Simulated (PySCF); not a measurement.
Match each property card to its molecule.

Structures:
1. `Cl[SiH]1CCCC1`
2. `F[C](F)(F)[GaH2]`
3. `[SiH3]/C=C(/[SiH3])C1CCC1`
4. `[PH3+][SiH2]CCCCl`
5. `CC(C)[O][V](=[O])([Cl])[Cl]`
6. `[H][Sn]([H])([CH3])[CH]=C`

Card P (geometry PBE0-D3(BJ)/def2-SVP):
* Rotational constants A, B, C: 1.454, 0.877, 0.640 GHz
* Static isotropic polarisability (PBE0/def2-SVPD): 109.1 au
* Point group: Cs
* HOMO energy (PBE0/def2-SVPD): -9.08 eV
* Lowest triplet excitation (Tamm–Dancoff) (TDA PBE0/def2-SVPD): 3.71 eV
* Lowest singlet excitation (TDDFT PBE0/def2-SVPD): 3.96 eV (313 nm, f = 0.000)
* Dipole moment (PBE0/def2-SVPD): 4.01 D

Card Q (geometry PBE0-D3(BJ)/def2-SVP):
- Rotational constants A, B, C: 9.515, 2.280, 1.919 GHz
- Static isotropic polarisability (wB97X-D/def2-SVPD): 79.8 au
- Lowest singlet excitation (TDDFT wB97X-D/def2-SVPD): 6.21 eV (200 nm, f = 0.003)
- Vertical ionisation energy (ΔSCF wB97X-D/def2-SVPD): 9.84 eV
- Strongest line among the 10 lowest singlet transitions (TDDFT wB97X-D/def2-SVPD): S2 at 7.02 eV (177 nm, f = 0.355)
- HOMO energy (wB97X-D/def2-SVPD): -9.61 eV

Card R (geometry PBE0-D3(BJ)/def2-SVP):
- Rotational constants A, B, C: 2.113, 1.401, 0.963 GHz
- Static isotropic polarisability (PBE0/def2-SVPD): 97.4 au
- Core binding energies (ΔSCF SCAN, pcX-2 on the ionised atom, pcseg-1 elsewhere, spin-free X2C, 2p3/2 from a spin–orbit splitting computed afterwards within the 2p shell): Si2p3/2 111.7, P2p3/2 143.0, Cl2p3/2 209.9, C1s 294.8, C1s 295.0, C1s 296.2, Si1s 1851.5, P1s 2156.6, Cl1s 2832.5 eV
- Point group: C1
- Strongest line among the 10 lowest singlet transitions (TDDFT PBE0/def2-SVPD): S6 at 7.06 eV (176 nm, f = 0.058)
- Lowest singlet excitation (TDDFT PBE0/def2-SVPD): 6.48 eV (191 nm, f = 0.000)
- Isotropic shieldings of nuclei other than C and H, by class (GIAO PBE0/pcSseg-1): 384 (1 Si), 474 (1 P), 823 (1 Cl) ppm

Card S (geometry PBE0-D3(BJ)/def2-SVP):
- Rotational constants A, B, C: 4.216, 1.523, 1.357 GHz
- Static isotropic polarisability (CAM-B3LYP/def2-SVPD): 83.7 au
- HOMO energy (CAM-B3LYP/def2-SVPD): -9.40 eV
- Point group: C1
- Dipole moment (CAM-B3LYP/def2-SVPD): 2.27 D
- Lowest singlet excitation (TDDFT CAM-B3LYP/def2-SVPD): 7.29 eV (170 nm, f = 0.002)
- Strongest line among the 6 lowest singlet transitions (TDDFT CAM-B3LYP/def2-SVPD): S6 at 8.31 eV (149 nm, f = 0.048)

Card T (geometry PBE0-D3(BJ)/def2-SVP):
* Rotational constants A, B, C: 1.541, 1.019, 0.684 GHz
* Static isotropic polarisability (PBE0/def2-SVPD): 128.7 au
* Isotropic shieldings of nuclei other than C and H, by class (GIAO PBE0/pcSseg-1): 420 (1 Si), 439 (1 Si) ppm
* Point group: C1
* Lowest singlet excitation (TDDFT PBE0/def2-SVPD): 5.57 eV (223 nm, f = 0.000)

Card U (geometry PBE0-D3(BJ)/def2-SVP):
- Rotational constants A, B, C: 5.470, 1.946, 1.920 GHz
- Static isotropic polarisability (CAM-B3LYP/def2-SVPD): 44.3 au
- HOMO energy (CAM-B3LYP/def2-SVPD): -10.22 eV
- Lowest triplet excitation (Tamm–Dancoff) (TDA CAM-B3LYP/def2-SVPD): 4.69 eV
- 13C chemical shifts (computed TMS as zero) by class (GIAO B3LYP/pcSseg-1 (pcSseg-2 on Ga)): 140.0 (1 C) ppm
- Largest of the computed one-bond spin–spin couplings (means over like bonds) (PBE/pcJ-1 (pcSseg-1 on Ga)): 19F–13C -441.1 (×3) Hz

Each SMILES stands for a single optimised conformer of the isolated species (atoms past krypton carry core potentials, spin–orbit coupling is left out). Electronic properties by PySCF. NMR classes are plain means over equivalent atoms (diastereotopic ones count apart unless rotation or inversion swaps them), as if these changed places fast.

Which card belongs to which structure?

P = 5, Q = 6, R = 4, S = 1, T = 3, U = 2. What ties each card to its structure:
- 1 (card S), C4H9ClSi, monoisotopic mass 120.0 u, 6 heavy atoms: an asymmetric top with C = 1.357 GHz; polarisability 83.7 au for 64 electrons; dipole 2.27 D.
- 2 (card U), CH2F3Ga, monoisotopic mass 139.9 u, 5 heavy atoms: 1 C in 1 class; a nearly prolate symmetric top with C = 1.920 GHz; polarisability 44.3 au for 66 electrons. NMR values of atoms bound to Ga lack the spin–orbit term that these neighbours bring.
- 3 (card T), C6H14Si2, monoisotopic mass 142.1 u, 8 heavy atoms: an asymmetric top with C = 0.684 GHz; polarisability 128.7 au for 78 electrons.
- 4 (card R), [C3H11ClPSi]+, monoisotopic mass 141.0 u, 6 heavy atoms: core lines of C, Cl, P and Si; an asymmetric top with C = 0.963 GHz; polarisability 97.4 au for 74 electrons.
- 5 (card P), C3H7Cl2O2V, monoisotopic mass 195.9 u, 8 heavy atoms: point group Cs; an asymmetric top with C = 0.640 GHz, the lowest such constant on the cards; polarisability 109.1 au for 98 electrons; dipole 4.01 D.
- 6 (card Q), C3H8Sn, monoisotopic mass 164.0 u, 4 heavy atoms: an asymmetric top with C = 1.919 GHz; polarisability 79.8 au for 76 electrons.

Cost: 17 timed runs behind this (inputs of 7 to 22 atoms) took 6.2 s to 6.3 min of wall time each (median 99 s), on one thread (processor not recorded). Among them: B3LYP/pcSseg-1 Ga:pcSseg-2 NMR shielding (7 atoms), 6.2 s; PBE/pcJ-1 Ga:pcSseg-1 indirect spin-spin coupling (7 atoms), 12 s; PBE0/pcSseg-1 NMR shielding (2 runs, 17 to 22 atoms), 40 s each; TDDFT wB97X-D/def2-SVPD (12 atoms), 57 s; PBE0-D3(BJ)/def2-SVP geometry optimisation (6 runs, 7 to 22 atoms), 22 s to 4.9 min each; TDDFT PBE0/def2-SVPD (3 runs, 15 to 22 atoms), 4.7 to 6.3 min each. This isn't a like-for-like benchmark.
